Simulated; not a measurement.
The numbers below are computed, except where a source is named.
Mean orbital radii <r> (bohr) of neutral radium, [Rn] 7s2, at several levels of relativity; Dirac values are averaged over j with weights 2j + 1. Spin-unpolarised spherical Kohn-Sham, BLYP, point nucleus unless stated (finite: rms radius 5.7211 fm), a radial shooting solver on a logarithmic mesh with Libxc functionals. A level marked "c x" has the speed of light scaled by that factor.

shell  non-rel.  scalar-rel., finite nucleus   Dirac  Dirac, finite nucleus  change of magnitude, last against first (%)
3p       0.1710                       0.1611  0.1597                 0.1597                                        -6.64
3d       0.1485                       0.1463  0.1463                 0.1463                                        -1.52
4s       0.3881                       0.3440  0.3436                 0.3438                                       -11.42
4p       0.3886                       0.3687  0.3667                 0.3667                                        -5.63
4d       0.3874                       0.3843  0.3845                 0.3845                                        -0.75
4f       0.3806                       0.3877  0.3883                 0.3883                                        +2.01
5s       0.8206                       0.7316  0.7320                 0.7325                                       -10.74
5p       0.8626                       0.8255  0.8223                 0.8223                                        -4.67
5d       0.9852                       0.9961  0.9983                 0.9982                                        +1.32
6s        1.879                        1.674   1.677                  1.678                                       -10.70
6p        2.148                        2.100   2.094                  2.094                                        -2.53
7s        5.203                        4.735   4.741                  4.744                                        -8.83

Cost: 4 timed runs behind this took 0.12 to 0.2 s of wall time each, on one thread (processor not recorded).
